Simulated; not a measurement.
Gas-phase electronic energies from the program, PBE0-D4/def2-TZVP geometries. CCSD(T)/CBS adds triple-zeta CCSD(T) − MP2 to the extrapolated MP2 energy (def2 sets, frozen cores). This one scheme is used for every species. Functionals use def2-TZVPP. B3LYP here is the variant with VWN-RPA as its local correlation; programs differ in this. Elements past krypton have def2 core potentials. For Sn outer-core shells are correlated without core-valence functions, which leaves a few kJ/mol of doubt a bond. One conformer a species, not always the lowest.

`C[CH2][Sn][NH2]` + HCl → `C[CH2][Sn][Cl]` + NH₃  (ligand exchange at the Sn–N bond)

Question: Is it downhill or uphill in electronic energy at CCSD(T)/CBS, and by how much? (An estimate is asked.)

Answer: The calculation gave: Downhill: ΔE = -94.3 kJ/mol.

Question: What do these levels give: B3LYP-D4, B2PLYP, PBE, BLYP, MP2/def2-SVP, MP2/CBS(def2)? (Estimate.)

Answer: the program gave: B3LYP-D4 -98.5, B2PLYP -94.9, PBE -94.9, BLYP -95.5, MP2/def2-SVP -86.9, MP2/CBS(def2) -96.5 kJ/mol.

Largest T1 diagnostic among the species: 0.015.

From BLYP to BHLYP (50 % exact exchange), in def2-TZVPP and without D4, ΔE moves by −8.5 kJ/mol. Leaving LDA and LC-ωPBE aside and taking each functional with its dispersion term where it has one, the values, not all of them listed here, spread over 11.4 kJ/mol, from BHLYP-D4 to revPBE-D4. LDA lies +9.4 kJ/mol from PBE without D4.

Wall times of runs on species here (2 to 11 atoms): revPBE-D4/def2-TZVPP single point (4 runs), 0.2 to 2.2 s each; BHLYP-D4/def2-TZVPP single point (4 runs), 0.25 to 3 s each; B3LYP-D4/def2-TZVPP single point (4 runs), 0.25 to 4.4 s each; CCSD(T)/def2-TZVPP single point (4 runs), 0.25 s to 3 min each. They ran on 2 to 4 threads of various AMD EPYC and Arm Neoverse processors (where recorded). Some hosts were shared, and the program was a development build.
